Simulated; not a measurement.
System: H₄S₂, charge 1, multiplicity 2. It need not be the lowest isomer of its formula. 
Coordinates optimised at B3LYP-D3(BJ)/def2-TZVP:
```
S
H 1 1.3503
H 1 1.3503 2 92.89
S 1 2.8638 2 89.55 3 -89.57
H 4 1.3503 1 89.55 2 -87.85
H 4 1.3503 5 92.89 1 89.57
```
Charge +1, spin multiplicity 2.

Basis-set convergence of Hartree-Fock and CCSD correlation energies (hartree) with the program. Correlated levels leave the core frozen unless marked. Open shells are spin-unrestricted. Spin-orbit coupling is left out. No relativistic terms.

```tsv
basis	functions	E(HF)	E(corr, CCSD)
aug-cc-pV(D+d)Z	100	-797.09837	-0.34351
aug-cc-pV(T+d)Z	202	[?]	[?]
```

Q: Some entries are withheld; supply them.

A: 
- aug-cc-pV(T+d)Z, E(HF): -797.12521
- aug-cc-pV(T+d)Z, E(corr, CCSD): -0.41501
